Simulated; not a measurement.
`B[SiH](C)[SiH3]` + `C=N` → `C=N[SiH](C)[SiH3]` + BH₃  (cleavage of the Si–B bond)

Program: an electronic-structure code. Geometries: PBE0-D4/def2-TZVP. ΔE: electronic, gas phase. CBS: MP2 limit from def2 TZ/QZ plus the TZ coupled-cluster correction, frozen cores. This one scheme is used for every species. DFT in def2-TZVPP. One conformer a species, not always the lowest.

Question: Is it downhill or uphill in electronic energy at CCSD(T)/CBS, and by how much? (An estimate is asked.)

Answer: The calculation gave: Downhill: ΔE = -0.47 eV.

Question: What do these levels give: B2PLYP, HF/def2-TZVPP, MP2/def2-TZVPP, CCSD/def2-TZVPP, CCSD(T)/def2-TZVPP, SCS-MP2/def2-QZVPP? (An estimate is asked.)

Answer: The calculation gave: B2PLYP -0.51, HF/def2-TZVPP -0.65, MP2/def2-TZVPP -0.57, CCSD/def2-TZVPP -0.48, CCSD(T)/def2-TZVPP -0.46, SCS-MP2/def2-QZVPP -0.59 eV.

Largest T1 diagnostic among the species: 0.013.

The D4 term adds −0.05 eV with B3LYP and −0.03 eV with PBE0; it sums over pairs of atoms, weighted by their polarisabilities, and B3LYP, whose exchange is more repulsive, gets the larger term. In def2-TZVPP, CCSD(T) changes the Hartree–Fock value by +0.19 eV (the triples alone add +0.01 eV) and MP2 changes it by +0.08 eV. From PBE to PBE0 (25 % exact exchange), in def2-TZVPP and without D4, ΔE moves by −0.07 eV.

B3LYP here is the variant with VWN-RPA as its local correlation; programs differ in this.

Wall-clock times of runs on species here (4 to 14 atoms): PBE0-D4/def2-TZVPP single point (4 runs), 0.45 to 7 s each; CCSD(T)/def2-TZVPP single point (4 runs), 0.85 s to 22 min each. They ran on 2 to 4 threads of Arm Neoverse N1 or Arm Neoverse V1 (where recorded). Some hosts were shared, and the program was a development build.
